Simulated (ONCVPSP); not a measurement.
# What one change does to a pseudopotential (polonium (Po), ONCV)

| Property | Result |
| --- | --- |
| Element | Po |
| Generator | ONCVPSP 4.0.1 |
| Type | optimised norm-conserving Vanderbilt (ONCV) |
| Functional | PBE |
| Relativity | scalar-relativistic |
| Frozen core | [Xe] 4f14 |
| Valence charge | 16 |
| Reference configuration | 5d10 6s2 6p4 |
| Partial waves | 6s: rc 1.60 bohr, ncon 5, nbas 9, qcut 3.1 1/bohr, 1 projector; 6p: rc 2.45 bohr, ncon 4, nbas 8, qcut 2.8 1/bohr, 3 projectors, debl 2.5 Ha; 5d: rc 1.60 bohr, ncon 3, nbas 8, qcut 9.9 1/bohr, local |
| Local potential | the d channel |
| Core correction | Teter function fitted to the true core (icmod 2), fcfact 0.55 |

Change: core correction Teter function, fcfact 5.75, rcfact 1.5.

Cutoffs: the cutoffs (Ha) at which the residual kinetic energy of the hardest occupied pseudo-wave falls to 1 and 0.1 mHa per electron; they do not see the model core or the augmentation charge, which bear on the density cutoff. Errors are all-electron minus pseudo energies relative to the spin-unpolarised reference configuration.

Q: How do hardness, ghosts and transferability respond?

A: The potential gets neither clearly harder nor softer (82 Ha and 94 Ha → 82 Ha and 94 Ha); both files keep a bound ghost (s); of the 4 tests that both files solve, the error grows in 2 and shrinks in 0 by more than 15 % and 0.3 meV (median size 30.2 → 40.9 meV). A model core, the more so a compact one, raises the density cutoff, which this test does not measure.

| quantity | base | changed |
| --- | --- | --- |
| cutoff, loose | 82 Ha | 82 Ha |
| cutoff, tight | 94 Ha | 94 Ha |
| bound ghosts | s | s |
| GHOST(+) flags under 300 eV | p at 137.0 eV | p at 137.0 eV |
| error for 5d10 6s2 6p3, meV [ΔE 9.21 eV] | -5.2 | -5.5 |
| error for 5d10 6s2 6p2, meV [ΔE 26.21 eV] | -18 | -21 |
| error for 5d10 6s2 6p1, meV [ΔE 51.71 eV] | -42 | -60 |
| error for 5d9 6s2 6p5, meV [ΔE 29.35 eV] | -143 | -157 |
| s: phases at 1.62 bohr within 0.05 rad from the reference energy up to (Ha; the scan ends near 5) | 1.5 | 1.5 |
| p: phases at 2.49 bohr within 0.05 rad from the reference energy up to (Ha; the scan ends near 5) | to the end of the scan | to the end of the scan |
| d: phases at 1.62 bohr within 0.05 rad from the reference energy up to (Ha; the scan ends near 5) | 2.0 | 2.0 |
| rms error of d²Exc/dni dnj with the model core, mHa | 0.70 | 0.96 |

 A true bound ghost makes a file unfit for plane-wave use even where its test errors are small: the radial tests pick states by their node count and pass the ghost by.

The phases are scanned on a grid, which can step over a narrow ghost, so a range of agreement may be shorter than given.

Of two timed runs behind this, the shorter took 3.3 s of wall time and the longer 3.6 s, on one thread (processor not recorded).
